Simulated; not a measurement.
`[CH3][Al]([NH2])[SH]` and `[CH3][Al]([NH2])[AlH2]` differ in one atom or group.

PBE0-D4/def2-TZVP geometries, multiplicity 1. Each molecule was computed in one conformer, which needn't be the lowest.

```tsv
property	`[CH3][Al]([NH2])[SH]`
zero-point energy (PBE0-D4/def2-TZVP) / kJ/mol	185.8
ideal-gas entropy at 298 K and 1 bar (rigid rotor, harmonic PBE0-D4/def2-TZVP) / J/(mol·K)	360
HOMO energy (ωB97M-V/def2-TZVPP) / eV	-9.40
HOMO–LUMO gap (PBE0/def2-TZVPP) / eV	7.24
HOMO energy (PBE/def2-TZVPP) / eV	-5.87
LUMO energy (B3LYP/def2-TZVPP) / eV	-0.22
```

(1) Give the same properties after the change, and the shifts. (Best estimate.)

Answers

(1) The program gave:
| property | `[CH3][Al]([NH2])[AlH2]` | shift |
| --- | --- | --- |
| zero-point energy (PBE0-D4/def2-TZVP) / kJ/mol | 195.7 | 9.9 |
| ideal-gas entropy at 298 K and 1 bar (rigid rotor, harmonic PBE0-D4/def2-TZVP) / J/(mol·K) | 387 | 27 |
| HOMO energy (ωB97M-V/def2-TZVPP) / eV | -8.53 | 0.87 |
| HOMO–LUMO gap (PBE0/def2-TZVPP) / eV | 4.38 | -2.86 |
| HOMO energy (PBE/def2-TZVPP) / eV | -5.57 | 0.30 |
| LUMO energy (B3LYP/def2-TZVPP) / eV | -2.38 | -2.16 |

With PBE0 the HOMO rises by 0.56 eV and the LUMO falls by 2.30 eV, so the gap narrows by about 2.86 eV. PBE moves the HOMO by 0.30 eV and ωB97M-V by 0.87 eV. The zero-point energy changes by 9.9 kJ/mol with +3 modes. Modes under 60 cm⁻¹, often nearly free rotors, make the harmonic entropy too high.

B3LYP here is the variant with VWN-RPA as its local correlation; programs differ in this.

Positive LUMOs are unbound, so they and the gaps depend on the basis.

Wall-clock times of runs on species here (10 to 11 atoms): PBE0-D4/def2-TZVPP single point (2 runs), 3.5 to 4.9 s each; B97M-V/def2-TZVPP single point (2 runs), 11 to 12 s each; wB97M-V/def2-TZVPP single point (2 runs), 15 to 16 s each; PBE0-D4/def2-TZVP relaxation (2 runs), 41 s to 3.3 min each; PBE0-D4/def2-TZVP vibrational analysis (2 runs), 2.6 to 3.5 min each. They ran on 2 threads of Arm Neoverse V2 (where recorded). Some hosts were shared with other jobs. The program was a development build.
